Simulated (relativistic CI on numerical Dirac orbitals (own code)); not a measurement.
Cf⁶⁹⁺: q coefficients and field-shift factors

These numbers are calculated, not measured: Dirac-Coulomb-Breit CI, orbitals from a KLI potential per configuration, derivatives by finite differences, unscaled Slater integrals, QED left out (own radial code, finite nucleus).

Configurations in the expansion (outside the closed core [Ar] 3d10): 4s, 4p, 4d, 4f, 5s, 5p, 5d, 5f. Levels of other configurations are missing.

With x = (α/α₀)² − 1 an excitation energy changes as ω = ω₀ + qx; K = 2q/ω₀ is the relative enhancement. Terms are leading LS components, so labels can repeat. The field-shift factor is F = δν/δ⟨r²⟩ for the transition from the lowest level.

Lowest level 4s 2S_1/2.

| Level | ω₀ (cm⁻¹) | q (cm⁻¹) | K | F (GHz/fm²) |
| --- | --- | --- | --- | --- |
| 4p 2P°_1/2 | 1363083 | 411300 | 0.603 | -23800 |
| 4p 2P°_3/2 | 5042614 | 5.805e+06 | 2.3 | -27700 |
| 4d 2D_3/2 | 6933827 | 5.966e+06 | 1.72 | -27600 |
| 4d 2D_5/2 | 7665728 | 6.743e+06 | 1.76 | -27500 |
| 4f 2F°_5/2 | 9621246 | 6.716e+06 | 1.4 | -27300 |
| 4f 2F°_7/2 | 9845967 | 6.934e+06 | 1.41 | -27300 |
| 5s 2S_1/2 | 17728709 | 3.594e+06 | 0.405 | -14300 |
| 5p 2P°_1/2 | 18396703 | 3.769e+06 | 0.41 | -25500 |
| 5p 2P°_3/2 | 20152366 | 6.302e+06 | 0.625 | -27300 |
| 5d 2D_3/2 | 21067943 | 6.376e+06 | 0.605 | -27300 |
| 5d 2D_5/2 | 21428460 | 6.759e+06 | 0.631 | -27200 |
| 5f 2F°_5/2 | 22306793 | 6.744e+06 | 0.605 | -27100 |
| 5f 2F°_7/2 | 22431649 | 6.866e+06 | 0.612 | -27100 |

At this charge energies of transitions that change n are usually good to better than 1 %, and those within a shell (Δn = 0) to a few per cent.
